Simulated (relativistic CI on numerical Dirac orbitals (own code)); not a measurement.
Forbidden transitions in Sg31+

Computed by Dirac-Coulomb-Breit CI, KLI orbitals optimised for each configuration, model QED (radiative potential, 1s self-energy scaled to tabulated hydrogen-like ionisation energies), unscaled Slater integrals (own radial code, finite nucleus).

Configurations in the expansion (outside the closed core [Kr] 4d10 4f14): 5s2 5p6 5d7, 5s2 5p6 5d6 5f, 5s2 5p5 5d8, 5s2 5p4 5d9, 5s2 5p6 5d6 6s, 5s2 5p6 5d6 5g, 5s 5p6 5d8, 5s2 5p6 5d6 6p, 5s2 5p6 5d5 5f 6s, 5s2 5p6 5d5 6s2, 5p6 5d9, 5s2 5p6 5d6 6d, 5s2 5p6 5d5 6p2, 5s 5p5 5d9, 5s2 5p6 5d6 7s, 5s 5p6 5d7 6s. Levels of other configurations are missing.

```tsv
λ vac (nm)	Lower	Upper	Type	A (s⁻¹)	log gf
5.9122	5s2 5p6 5d7 4F_9/2 [1]	5s2 5p6 5d6 6s 2F_7/2 [109]	E2	6.60e+07	-3.56
5.9788	5s2 5p6 5d7 4F_9/2 [1]	5s2 5p6 5d6 6s 4F_9/2 [97]	E2	3.41e+07	-3.74
6.0040	5s2 5p6 5d7 2P_3/2 [2]	5s2 5p6 5d6 6s 2F_7/2 [109]	E2	1.43e+07	-4.21
6.0709	5s2 5p6 5d7 2D_5/2 [3]	5s2 5p6 5d6 6s 2F_7/2 [109]	E2	3.23e+07	-3.85
6.1411	5s2 5p6 5d7 2D_5/2 [3]	5s2 5p6 5d6 6s 4F_9/2 [97]	E2	3.01e+06	-4.77
35.529	5s2 5p6 5d7 4P_5/2 [7]	5s2 5p6 5d7 2D_5/2 [18]	M1	8.90e+04	-5.00
39.647	5s2 5p6 5d7 4F_7/2 [4]	5s2 5p6 5d7 2G_7/2 [17]	M1	6.48e+04	-4.91
41.771	5s2 5p6 5d7 4F_5/2 [13]	5s2 5p6 5d7 2D_3/2 [19]	M1	3.47e+05	-4.44
42.766	5s2 5p6 5d7 4F_9/2 [5]	5s2 5p6 5d7 2G_7/2 [17]	M1	8.79e+04	-4.72
43.542	5s2 5p6 5d7 4F_9/2 [5]	5s2 5p6 5d7 2H_9/2 [16]	M1	1.26e+05	-4.45
44.812	5s2 5p6 5d7 4F_9/2 [1]	5s2 5p6 5d7 4F_9/2 [5]	M1	1.30e+05	-4.41
44.907	5s2 5p6 5d7 4F_7/2 [4]	5s2 5p6 5d7 4F_5/2 [13]	M1	3.43e+05	-4.21
47.641	5s2 5p6 5d7 4P_3/2 [6]	5s2 5p6 5d7 4P_3/2 [14]	M1	1.71e+05	-4.63
48.198	5s2 5p6 5d7 2H_11/2 [9]	5s2 5p6 5d7 2H_9/2 [16]	M1	7.42e+04	-4.59
48.752	5s2 5p6 5d7 2P_3/2 [2]	5s2 5p6 5d7 4P_5/2 [7]	M1	6.06e+04	-4.89
48.838	5s2 5p6 5d7 4F_9/2 [1]	5s2 5p6 5d7 4F_7/2 [4]	M1	2.04e+05	-4.23
48.894	5s2 5p6 5d7 4P_5/2 [7]	5s2 5p6 5d7 4P_3/2 [14]	M1	1.63e+05	-4.63
50.065	5s2 5p6 5d7 2P_3/2 [2]	5s2 5p6 5d7 4P_3/2 [6]	M1	9.75e+04	-4.83
53.546	5s2 5p6 5d7 2D_5/2 [3]	5s2 5p6 5d7 4P_5/2 [7]	M1	5.82e+04	-4.82
55.134	5s2 5p6 5d7 2D_5/2 [3]	5s2 5p6 5d7 4P_3/2 [6]	M1	1.05e+05	-4.72
```

Terms are leading LS components. Brackets give the number of a level in order of energy, since labels repeat. The list gives strong lines, with weight on those to low levels, among the lowest 200 of 2889 levels, so that lines to higher ones, which can be the strongest, are missing. Levels whose partners in the same complex of configurations lie outside the list can be far off, and so can their lines. Rates are taken at the computed energies, electric ones in the length gauge.

At this charge energies of transitions that change n are usually good to better than 1 %, and those within a shell (Δn = 0) to a few per cent. Terms inside the open d or f shell come out 10 to 20 % too wide with unscaled integrals.

Problem. From the table, what is the radiative lifetime of 5s2 5p6 5d6 6s 2F_7/2?

Solution. The listed rates from this level add up to about 1.13e+08 s⁻¹, 97 % of its decay; with all channels τ = 8.64e-09 s.

LS names give the leading component of a level, which can be under half, so a name can repeat, a term be missing and a line seem to break the LS rules.

The run behind this took 3.3 s (wall time) on one thread (processor not recorded).
